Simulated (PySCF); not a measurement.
CH7GaO, neutral, multiplicity 1. Atoms are numbered in the order given.

```xyz
10

Ga     0.4567     0.1236     0.0000
H      1.1957    -0.2500     1.3530
H      1.1957    -0.2500    -1.3530
C     -0.9263     1.5311     0.0000
H     -1.5680     1.4714    -0.8937
H     -1.5680     1.4714     0.8937
H     -0.4536     2.5281     0.0000
O     -0.7853    -1.6913     0.0000
H     -0.5591    -2.2293    -0.7711
H     -0.5591    -2.2293     0.7711
```

Geometry optimised at ωB97X-D3(BJ)/def2-SVP. The structure was generated by enumeration; whether it is a known compound was not checked.

The numbers are results of PBE0/def2-TZVPD in PySCF, not measurements.

Mulliken values depend strongly on the basis, most of all with diffuse functions as here. ESP charges are fitted to the potential on shells at 1.4 to 2.0 van der Waals radii. Atomic charges (e):

| atom | Mulliken | IAO | ESP fit | meta-Löwdin |
|---|---|---|---|---|
| Ga1 | 0.44 | 0.48 | 0.62 | 0.28 |
| H2 | -0.22 | [?] | -0.29 | -0.12 |
| H3 | -0.22 | [?] | -0.29 | -0.12 |
| C4 | -0.73 | [?] | -0.41 | -0.58 |
| H5 | 0.18 | 0.14 | 0.07 | 0.12 |
| H6 | 0.18 | 0.14 | 0.07 | 0.12 |
| H7 | 0.21 | 0.15 | 0.07 | 0.12 |
| O8 | -0.58 | [?] | -0.60 | -0.56 |
| H9 | 0.36 | 0.39 | 0.38 | 0.37 |
| H10 | 0.36 | 0.39 | 0.38 | 0.37 |

### Question
Some entries are withheld; supply them. (Estimate from the structure and the level; the computed values follow.)

### Answer

- H2, IAO: -0.18
- H3, IAO: -0.18
- C4, IAO: -0.75
- O8, IAO: -0.60
